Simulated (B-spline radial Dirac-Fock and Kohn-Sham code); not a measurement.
Binding energies of At¹⁴⁺

System: astatine as At¹⁴⁺ in the configuration [Xe] 4f14 5d3; nuclear rms radius 5.5391 fm (A = 210).

Method: ΔSCF Dirac-Fock with Breit, self-energy and vacuum polarisation, finite nucleus, configuration average. Computed with an atomic code on a B-spline grid. No correlation. Energies are counted from the vacuum level.

All terms are in eV, carry their sign (relaxation lowers the binding energy) and add up to the binding energy; ⟨r⟩ is the mean radius of the orbital in the initial state.

```
  subshell  −ε (Koopmans)  relaxation    Breit      QED  binding energy  ⟨r⟩ (bohr)
    K (1s)        96655.6      -90.18  -365.29  -193.65         96006.5       0.015
   L1 (2s)        17899.4      -51.21   -43.52   -30.49         17774.2       0.064
L2 (2p1/2)        17193.5      -56.43   -71.90    -1.33         17063.8       0.052
L3 (2p3/2)        14589.6      -51.76   -40.64    -3.62               ?       0.061
   M1 (3s)         4643.2      -26.01    -8.34    -7.16          4601.7       0.165
M2 (3p1/2)         4325.5      -27.35   -14.16    -0.51          4283.5       0.156
M3 (3p3/2)         3731.1      -24.83    -7.43    -0.94          3697.9       0.173
M4 (3d3/2)         3219.7      -28.12    -6.25     0.52          3185.8       0.150
M5 (3d5/2)         3095.7      -27.25    -4.08     0.20          3064.6       0.155
   N1 (4s)         1334.5       -8.36    -1.86    -1.84          1322.4       0.362
N2 (4p1/2)         1193.9       -8.41    -3.21    -0.09          1182.2       0.363
N3 (4p3/2)         1043.2       -7.12    -1.48    -0.20          1034.4       0.396
N4 (4d3/2)          814.8       -7.27    -1.00     0.15           806.6       0.398
N5 (4d5/2)          786.3       -6.88    -0.51     0.07           779.0       0.408
N6 (4f5/2)          488.2       -7.22     0.02     0.12           481.2       0.408
N7 (4f7/2)          481.5       -7.01     0.23     0.09           474.8       0.414
   O1 (5s)          458.1       -1.15    -0.43    -0.44           456.1       0.768
O2 (5p1/2)          401.5       -1.09    -0.70    -0.01           399.7       0.800
O3 (5p3/2)          366.6       -0.86    -0.30    -0.04           365.4       0.863
 O4,5 (5d)          284.0       -0.61    -0.10     0.03           283.3       0.973
```

Question: Which binding energy belongs in the row of L3 (2p3/2)?

Answer: 14493.6 eV, the sum of the terms in that row (to rounding).

For the deepest level, K (1s), the Breit terms make up -0.380 % of the binding energy, QED -0.202 % and orbital relaxation -0.094 %.

Going to the tabulated ground configuration of the next ion removes an electron from O4,5 (5d), computed at 283.3 eV. NIST lists 287 ± 3 eV as the ionisation energy of this species (theoretical), +3.69 eV from the computed value. Where a p, d or f shell is open in either ion the computed value averages over both j values and all terms, while the table refers to the lowest levels; that difference holds spin-orbit splitting (largest in heavy or highly charged ions), term energies where several electrons share open shells, and correlation, and it can reach 10 % or more.
